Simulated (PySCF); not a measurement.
Computed structure and properties of Gd(CN)3

System: Gd(CN)3 (singlet in the valence; each metal's 4f electrons, 7 of them, lie in its core potential, out of spins and levels); start: template (D3h). Method: PySCF 2.14.0, RKS PBE0, Gd lcecp-1-SVP with ECP53, C def2-SVP, N def2-SVP; non-relativistic Hamiltonian with scalar-relativistic core potentials where named; density fitting; no spin-orbit coupling.

Input of the relaxation:

```python
mol = gto.M(atom='''
Gd    -0.00000    -0.00000    -0.00000
C      2.46286     0.00000    -0.00000
N      3.63289     0.00000    -0.00000
C     -1.23143     2.13290     0.00000
N     -1.81645     3.14618     0.00000
C     -1.23143    -2.13290     0.00000
N     -1.81644    -3.14618     0.00000''',
    basis={'Gd': 'lcecp-1-SVP', 'C': 'def2-SVP', 'N': 'def2-SVP'},
    ecp={'Gd': 'lcecp-1-SVP'},
    charge=0, spin=0)
mf = dft.RKS(mol, xc='PBE0')
mf.grids.atom_grid = (50, 194)  # f atoms: unpruned, at least (60, 302)
mf = mf.density_fit()  # fitting sets: Gd AutoAux, C def2-universal-JKFIT, N def2-universal-JKFIT
mf.conv_tol = 1e-08; mf.max_cycle = 55
mf.kernel(dm0)  # dm0: converged density of the start geometry
# quasi-Newton relaxation in Cartesian coordinates to a largest gradient under 0.00045 Eh/bohr, steps kept in the point group
```

Run from Python with OMP_NUM_THREADS=2; the lines above give its settings. Where DIIS fails, smearing, a level shift and second-order steps follow.
It took 45 s on 2 threads of AMD EPYC 7R43 64-Core Processor (Zen 3), on a shared host, from the converged density of the start.

Course of the relaxation:

| step | energy above end (eV) | largest force component within the symmetry (eV/Å) |
| --- | --- | --- |
| 0 | 0.1353 | 0.485 |
| 1 | 0.0438 | 0.664 |
| 2 | 0.0091 | 0.857 |
| 3 | 0.0008 | 0.244 |
| 4 | 0.0000 | 0.023 |
| 5 | 0.0000 | 0.003 |

Relaxed geometry (D3h):

```xyz
7

Gd    0.0000    0.0000    0.0000
C     2.3711    0.0000    0.0000
N     3.5378    0.0000    0.0000
C    -1.1856    2.0535    0.0000
N    -1.7689    3.0638    0.0000
C    -1.1856   -2.0535    0.0000
N    -1.7689   -3.0638    0.0000
```

```csv
contact,Å
Gd1–C2 (CN),2.371
Gd1–C4 (CN),2.371
Gd1–C6 (CN),2.371
```

On the finer grid (75, 302):

| Quantity | Value |
| --- | --- |
| HOMO | -9.81 eV |
| LUMO | -3.75 eV |
| Dipole about the centre of mass | 0.00 D |
| Set of Mulliken populations of Gd1 outside the core potential | s 2.27, p 6.23, d 1.03, f 0.04 |
| D3(BJ) dispersion energy (not in the energies) | -0.167 eV |

```json
{"atom": "Gd1", "Mulliken (e)": "1.44", "Löwdin (e)": "0.90", "spin (e)": "0.00"}
{"atom": "C2", "Mulliken (e)": "-0.39", "Löwdin (e)": "-0.28", "spin (e)": "0.00"}
{"atom": "N3", "Mulliken (e)": "-0.09", "Löwdin (e)": "-0.02", "spin (e)": "0.00"}
{"atom": "C4", "Mulliken (e)": "-0.39", "Löwdin (e)": "-0.28", "spin (e)": "0.00"}
{"atom": "N5", "Mulliken (e)": "-0.09", "Löwdin (e)": "-0.02", "spin (e)": "0.00"}
{"atom": "C6", "Mulliken (e)": "-0.39", "Löwdin (e)": "-0.28", "spin (e)": "0.00"}
{"atom": "N7", "Mulliken (e)": "-0.09", "Löwdin (e)": "-0.02", "spin (e)": "0.00"}
```

The 4f levels lie in the core potential and are missing. Their spin isn't counted.

On the grid (50, 194), as all that follows. Harmonic modes: a minimum within the noise of the softest modes; lowest -20 cm⁻¹ (negative: unstable), highest 2284 cm⁻¹, zero-point energy 0.555 eV.

Taking off one CN (charge -1, singlet; the rest: singlet) in vacuum, both parts rigid, costs 8.83 eV; the small basis without counterpoise inflates it. Most of it is the attraction of opposite charges; other ways to part are cheaper, and one spin state was tried for the rest.

Rigid scan of CN along the line from its metal:

distance to C2 (Å), energy (eV) and a bar:
```
     2.07      0.694 #######
     2.17      0.272 ###
     2.27      0.060 #
     2.37      0.000 
     2.47      0.048 
     2.57      0.171 ##
     2.77      0.553 #####
     3.07      1.266 ############
     3.47      2.206 #####################
     3.97      3.177 ##############################
```

One start shape was tried, so this needn't be the lowest isomer.

An lcecp potential fixes the number of 4f electrons, so in runs with it no electron can move into or out of that shell.
